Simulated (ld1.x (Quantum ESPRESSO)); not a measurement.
## neptunium (Np): what ld1.x (Quantum ESPRESSO) 7.5 does with a changed input

Command:

```bash
ld1.x < Np.in > Np.out
```

Input:

```
&input
   title='Np', zed=93., rel=1, dft='PZ', iswitch=3,
   config='[Rn] 5f4 6d1 7s1.75 7p0',
   nld=4, rlderiv=3.60, eminld=-4.0, emaxld=5.0, deld=0.02
 /
 &inputp
   pseudotype=1, tm=.true., lloc=2,
   nlcc=.true., new_core_ps=.true., rcore=0.85,
   file_pseudopw='Np.pp', file_wfcaegen='ae.wfc', file_wfcncgen='nc.wfc'
 /
4
7S  1  0   1.75   0.00  3.15  3.15  0.0
6P  2  2   6.00   0.00  2.70  2.70  0.0
5F  4  3   4.00   0.00  1.00  1.00  0.0
6D  3  2   1.00   0.00  3.30  3.30  0.0
 &test
   configts(1)='5f4 6p6 6d1 7s1.75 7p0'
 /
```

Output:

```
Program LD1 v.7.5

 %%%%%%%%%%%%%%%%%%%%%%%%%%%%%%%%%%%%%%%%%%%%%%%%%%%%%%%%%%%%%%%%%%%%%%%%%%%%%%
     Error in routine read_psconfig (2):
     ps-label wrong?
 %%%%%%%%%%%%%%%%%%%%%%%%%%%%%%%%%%%%%%%%%%%%%%%%%%%%%%%%%%%%%%%%%%%%%%%%%%%%%%

     stopping ...
```

Q: This input was made by a single change from one that runs to its end. What was changed?

A: The change: angular momentum of 6P typed wrongly. The program refuses the input: "read_psconfig: ps-label wrong?".
